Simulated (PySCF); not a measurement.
Order these species by their calculated properties.

Each SMILES stands for a single optimised conformer of the isolated species, non-relativistic unless stated. Electronic properties by PySCF.

Dipoles, sizes and rotational constants follow the conformer. The torsions of the flexible species, by atom-mapped SMILES:
- `[CH:1]#[C:2][SiH2:3][O:4][Si:5]([CH3:6])([CH3:7])[NH:8][CH3:9]`: C2–Si3–O4–Si5 14°, Si3–O4–Si5–C6 -12°, O4–Si5–N8–C9 179°
- `[Cl:1][SiH2:2][PH:3][SiH2:4][c:5]1[cH:6][cH:7][cH:8][cH:9][cH:10]1`: Cl1–Si2–P3–Si4 165°, Si2–P3–Si4–C5 70°, P3–Si4–C5–C6 -119°
- `[SiH3:1][O:2][SiH2:3][C@H:4]1[CH2:5][C@@H:6]([Cl:7])[CH2:8]1`: O2–Si3–C4–C5 -52°
- `[CH2:1]=[CH:2][Si@H:3]1[Si@@H:4]([Cl:5])[Si@H:6]([CH3:7])[Si@@H:8]1[Cl:9]`: C1–C2–Si3–Si4 130°
- `[CH:1]#[C:2][C:3](=[O:4])[O:5][Si@H:6]([CH3:7])[S:8][CH3:9]`: C2–C3–O5–Si6 179°, C3–O5–Si6–C7 -64°, O5–Si6–S8–C9 178°
- `[CH2:1]=[N:2][C:3]1([O:4][CH2:5][SiH3:6])[CH2:7][SiH2:8][CH2:9]1`: C1–N2–C3–O4 164°, N2–C3–O4–C5 52°, C3–O4–C5–Si6 -51°
- `[CH3:1][Si@@H:2]([SiH3:3])[CH2:4][O:5][CH2:6][CH2:7][C:8]#[N:9]`: C1–Si2–C4–O5 -158°, Si2–C4–O5–C6 169°, C4–O5–C6–C7 76°, O5–C6–C7–C8 176°
- `[CH:1]#[C:2][Si@:3]([NH2:4])([SiH3:5])[CH2:6][CH2:7][O:8][CH3:9]`: C2–Si3–C6–C7 68°, Si3–C6–C7–O8 52°, C6–C7–O8–C9 -174°, H–N4–Si3–C2 -74°, H–N4–Si3–C2 65°
- `[H]/[N:6]=[CH:5]/[C:4]([CH2:3][O:2][CH3:1])=[CH:7]\[SiH2:8][SiH3:9]`: C1–O2–C3–C4 180°, O2–C3–C4–C5 179°, C3–C4–C5–N6 1°, C4–C7–Si8–Si9 -61°

The conformers of `O=CO/C=C1/CC[SiH2]S1` aren't listed.

Task: Rank by dipole moment, highest first (PBE0/pcSseg-1 at GFN2-xTB geometries).
A. `Cl[SiH2]P[SiH2]c1ccccc1`
B. `[SiH3]O[SiH2][C@H]1C[C@@H](Cl)C1`
C. `C#C[SiH2]O[Si](C)(C)NC`
D. `C=C[Si@H]1[Si@@H](Cl)[Si@H](C)[Si@@H]1Cl`

Result: A (2.44 D), B (1.77 D), C (0.89 D), D (0.10 D).

Task: Rank by HOMO–LUMO gap, highest first (PBE0/pcSseg-1 at GFN2-xTB geometries).
A. `C[Si@@H]([SiH3])COCCC#N`
B. `[Si@@H](SC)(OC(=O)C#C)C`
C. `C=NC1(OC[SiH3])C[SiH2]C1`
D. `[SiH3]O[SiH2][C@H]1C[C@@H](Cl)C1`
E. `C#C[SiH2]O[Si](C)(C)NC`

Result: A (8.08 eV), D (7.97 eV), E (6.22 eV), C (5.84 eV), B (5.34 eV).

Task: Give the two extremes of that set in kcal/mol.

Result: `C#CC(=O)O[Si@H](C)SC`: 123 kcal/mol; `C[Si@@H]([SiH3])COCCC#N`: 186 kcal/mol.

Task: Rank by smallest rotational constant, lowest first (GFN2-xTB).
A. `[SiH3]O[SiH2][C@H]1C[C@@H](Cl)C1`
B. `[H]/N=C/C(=C\[SiH2][SiH3])COC`
C. `c1cccc([SiH2]P[SiH2]Cl)c1`
D. `C#C[Si@](N)([SiH3])CCOC`
E. `C[Si@@H]([SiH3])COCCC#N`
F. `[Si@H](OC(C#C)=O)(SC)C`

Result: C (0.318 GHz), E (0.372 GHz), B (0.458 GHz), F (0.519 GHz), A (0.579 GHz), D (0.758 GHz).

Task: Give the two extremes of that set in cm⁻¹.

Result: `Cl[SiH2]P[SiH2]c1ccccc1`: 0.0106 cm⁻¹; `C#C[Si@](N)([SiH3])CCOC`: 0.0253 cm⁻¹.

Task: Rank by HOMO energy, lowest first (PBE0/pcSseg-1 at GFN2-xTB geometries).
A. `[SiH3]O[SiH2][C@H]1C[C@@H](Cl)C1`
B. `[H]/N=C/C(=C\[SiH2][SiH3])COC`
C. `[Si@@H]([SiH3])(C)COCCC#N`
D. `O=CO/C=C1/CC[SiH2]S1`
E. `C=C[Si@H]1[Si@@H](Cl)[Si@H](C)[Si@@H]1Cl`
F. `C=NC1(OC[SiH3])C[SiH2]C1`

Result: C (-8.06 eV), A (-7.80 eV), B (-7.33 eV), E (-7.07 eV), F (-6.93 eV), D (-6.39 eV).

Task: Give the two extremes of that set in hartree.

Result: `C[Si@@H]([SiH3])COCCC#N`: -0.296 Eh; `O=CO/C=C1/CC[SiH2]S1`: -0.235 Eh.

Time and hardware: 10 timed runs behind this (PBE0/pcSseg-1 NMR shielding; inputs of 17 to 22 atoms) needed 71 s to 2.4 min of wall time each (median 1.8 min), on one thread of Arm Neoverse N1. The hosts were shared with other jobs.
